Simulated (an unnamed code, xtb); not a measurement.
One start relaxed at several levels (xtb for GFN2-xTB, else the unnamed code in def2-TZVP with def2 ECPs; the unnamed code runs unrestricted): [W(O)2F2]+ (intended: bonds W1–O2, W1–O3, W1–F4, W1–F5), positions of W1 and O3 exchanged.

```xyz
5

W      0.5180     1.4747     0.7674
O     -0.0144     0.2542    -1.7226
O      0.0249     0.0857    -0.0473
F     -1.6065    -0.4749     0.5764
F      1.0781    -1.3397     0.4262
```
Charge +1, spin multiplicity 2.

The start has about Cs symmetry, which a relaxation tends to keep; saddle points are then followed down their imaginary modes, and whether a run stops on one can hang on numerical noise. Bonds are judged by distance (1.2 times the sum of covalent radii, 1.32 for bridging hydrogen, 1.5 where pieces are held stiffly; atoms across a flat four-ring of two O, N, S or halogen bridges, and doubly bridged s-block atoms, are not joined).

The multiplicity alone is fixed; the levels may sit in different spatial states.

| level | first stationary point | lowering from it (kcal/mol) | final structure | point group | F–W bonds (Å) | O–W bonds (Å) | lowest mode (cm⁻¹) | rough cost (core-s, shared machine) |
|---|---|---|---|---|---|---|---|---|
| GFN2-xTB | first-order saddle, 132i cm⁻¹ | 7.9 | formed O–O (bonds: 2 F–W, 1 O–O, 2 O–W) | Cs | 1.847 to 1.848 | 1.816 | 106 | - |
| PBE-D3(BJ) | minimum | 0.0 | same bonds | C2v | 1.818 | 1.750 | 184 | 300 |
| PBE0-D3(BJ) | minimum | 0.0 | same bonds | C2v | 1.800 | 1.730 to 1.732 | 96 | 2000 |

Spin–orbit coupling is left out, which matters for heavy atoms. The multiplicity was held at 2; other spin states were not compared, and one may lie lower.
GFN2-xTB: Another start of this set ends 20.1 kcal/mol lower at this level (the intended structure, bonds W1–O2, W1–O3, W1–F4, W1–F5; C2v).
GFN2-xTB: This xTB method has no spin polarisation; the multiplicity only sets the occupations.
PBE-D3(BJ): At the end point <S²> = 0.77.
PBE0-D3(BJ): At the end point <S²> = 0.82.
